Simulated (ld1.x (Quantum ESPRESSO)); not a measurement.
**Cutoff test, hafnium (Hf), PAW**

ld1.x (Quantum ESPRESSO) 7.5 input, shortened:

```
&input
   title='Hf', zed=72., rel=1, dft='PBESOL', iswitch=3,
   config='[Xe] 4f14 5d3 6s1 6p0'
 /
 &inputp
   pseudotype=3, lpaw=.true., tm=.true., lloc=-1, rcloc=2.85,
   nlcc=.true., new_core_ps=.true., rcore=0.70,
   which_augfun='PSQ', rmatch_augfun_nc=.true.
 /
8
6S  1  0   1.00   0.00  2.55  3.10  0.0
6S  1  0   0.00   0.10  2.55  3.10  0.0
6P  2  1   0.00   0.00  3.60  4.35  0.0
6P  2  1   0.00   1.50  3.60  4.35  0.0
5D  3  2   3.00   0.00  2.55  2.80  0.0
5D  3  2   0.00   2.60  2.55  2.80  0.0
4F  4  3  14.00   0.00  0.90  1.10  0.0
4F  4  3   0.00   0.65  0.90  1.10  0.0
 &test
   configts(1)='4f14 5d3 6s1 6p0'
 /
```

The pseudo-atom Hamiltonian at the reference potential is diagonalised in spherical Bessel functions j_l(qr) that vanish at 20 bohr, with q² up to the cutoff. All-electron valence levels (Ry): 6s -0.3495, 6p -0.0918, 5d -0.1470, 4f -1.1378.

Task: How do the lowest levels (Ry) of each channel move with the cutoff, and are there ghosts?

Result:

```
cutoff (Ry)     s #1     p #1    p #2     d #1     f #1  Σ f·Δε (mRy)
          8  -0.3495  -0.0918  0.0427  -0.1211   0.0978       17375.8
         18  -0.3495  -0.0918  0.0427  -0.1469   0.0978       17298.5
         35  -0.3495  -0.0918  0.0427  -0.1470   0.0977       17297.9
         55  -0.3495  -0.0918  0.0427  -0.1470  -0.2829       11969.3
         80  -0.3495  -0.0918  0.0427  -0.1470  -1.0302        1506.7
        120  -0.3495  -0.0918  0.0427  -0.1470  -1.1354          34.4
        200  -0.3495  -0.0918  0.0427  -0.1470  -1.1376           3.5
        350  -0.3495  -0.0918  0.0427  -0.1470  -1.1378           0.3
        400  -0.3495  -0.0918  0.0427  -0.1470  -1.1378           0.0
```

Result: no extra level below or beside the all-electron valence levels (s, p, d, f tested); 10 mRy is reached at 180 Ry and 1 mRy at 260 Ry.

Its largest configuration-test error is -1073 meV.

Time and hardware: the calculation behind this needed 2.8 s of wall time on one thread (processor not recorded).
